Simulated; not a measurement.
`C[Si](F)(Cl)Br` + H–F → `C[Si](F)(F)Cl` + HBr at 700 K and 1 bar (ligand exchange at the Si–Br bond).

Calculated with an electronic-structure code (gas phase, PBE0-D4/def2-TZVP geometries, no zero-point term in ΔE). CBS: MP2 limit from def2 TZ/QZ plus the TZ coupled-cluster correction, frozen cores. This one scheme is used for every species. For Br outer-core shells are correlated without core-valence functions, which leaves a few kJ/mol of doubt a bond. Scalar relativity is left out up to krypton.

```
         species  CCSD(T)/CBS energy (Eh)  H − E (kJ/mol)  S (J/(mol·K))
`C[Si](F)(Cl)Br`              -3462.01883           184.1          462.5
             H–F               -100.39570            45.2          198.5
 `C[Si](F)(F)Cl`               -988.51588           185.8          435.9
             HBr              -2573.91920            36.5          223.7
```

H − E and S are ideal-gas, rigid-rotor, harmonic terms from PBE0-D4/def2-TZVP, for one conformer and one mirror image of each species. 1 Eh = 2625.50 kJ/mol, R = 8.31446 J/(mol·K).

Question: By hand: ΔE, ΔH, ΔS and ΔG.

Answer: ΔE = (-988.51588) + (-2573.91920) − (-3462.01883) − (-100.39570) = -0.02055 Eh = -54.0 kJ/mol. Δ(H − E) = 185.8 + 36.5 − 184.1 − 45.2 = -7.0, so ΔH = -61.0 kJ/mol. ΔS = 435.9 + 223.7 − 462.5 − 198.5 = -1.4 J/(mol·K). ΔG = -61.0 − 700 × (-1.4)/1000 = -60.0 kJ/mol.

Question: By hand: the equilibrium constant, and the temperature at which ΔG would vanish if ΔH and ΔS stayed fixed.

Answer: log₁₀ K = −ΔG/(RT ln 10) = 4.5. ΔG = 0 at ΔH/ΔS = 43571 K, far beyond where these terms or the molecules hold.

The number of gas molecules stays the same, so ΔS is small and ΔH decides. A doubt of 5 kJ/mol in ΔE shifts log₁₀ K by 0.4 here. Other conformers and mirror images would add mixing entropy, several J/(mol·K) or more a flexible species. These are equilibria of isolated gas molecules and say nothing of rates. Largest T1 diagnostic: 0.011 (customary marks: 0.02 for closed shells, 0.045 for open ones).

Wall-clock times of runs on species here (2 to 8 atoms): PBE0-D4/def2-TZVP relaxation (4 runs), 0.76 to 30 s each; PBE0-D4/def2-TZVP vibrational analysis (4 runs), 1.2 s to 2.5 min each. They ran on 2 to 4 threads of AMD EPYC 7R13 or Intel Xeon Platinum 8488C (where recorded). Some hosts were shared with other jobs. The program was a development build.
